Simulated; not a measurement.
Neutral thorium, configuration [Hg] 6p4 6d4 7s2 (not the ground configuration).

Method: scalar-relativistic Kohn-Sham, MS2 meta-GGA, spin-polarised, spherical densities, finite nucleus; open shells are filled with parallel spins first (spin-orbit coupling, left out, can overturn this in heavy ions); meta-GGA in the generalised Kohn-Sham scheme; Fermi nuclear charge, rms radius 5.7848 fm; computed with a radial shooting solver on a logarithmic mesh with Libxc functionals.

Energy parts (Ry):
total: -52863.1226
kinetic: 61556.2202
electron-nucleus: -133232.1690
Hartree: 19715.9252
exchange-correlation: -903.0990

Orbitals (lengths in bohr, moments of r in powers of bohr):
orbital,occ.,eigenvalue (Ry),<1/r>
1s up,1,-8083.558,117.9
1s down,1,-8083.552,117.9
2s up,1,-1500.277,27.80
2s down,1,-1500.272,27.80
2p up,3,-1255.815,23.49
2p down,3,-1255.807,23.49
3s up,1,-376.7044,10.27
3s down,1,-376.6992,10.27
3p up,3,-308.2832,9.046
3p down,3,-308.2767,9.046
3d up,5,-246.7799,8.410
3d down,5,-246.7712,8.410
4s up,1,-95.26073,4.467
4s down,1,-95.25039,4.466
4p up,3,-72.84094,3.955
4p down,3,-72.83157,3.955
4d up,5,-49.51063,3.571
4d down,5,-49.49852,3.571
4f up,7,-24.60225,3.220
4f down,7,-24.58761,3.221
5s up,1,-21.21880,1.985
5s down,1,-21.18811,1.984
5p up,3,-14.42938,1.721
5p down,3,-14.40336,1.720
5d up,5,-7.05150,1.421
5d down,5,-7.01178,1.425
6s up,1,-3.67503,0.8571
6s down,1,-3.48520,0.8707
6p up,3,-1.99982,0.6984
6p down,1,-1.76147,0.7065
7s up,1,-0.39867,0.3363
6d up,4,-0.39121,0.4626
7s down,1,-0.29828,0.3026
6d down,0,-0.18097,0.4176

The highest occupied level is 7s down at -4.058 eV. The electron density at the nucleus is 5.725e+06 e/bohr^3 (large components only).

Run time: the run behind this took 0.39 s on one thread (processor not recorded).
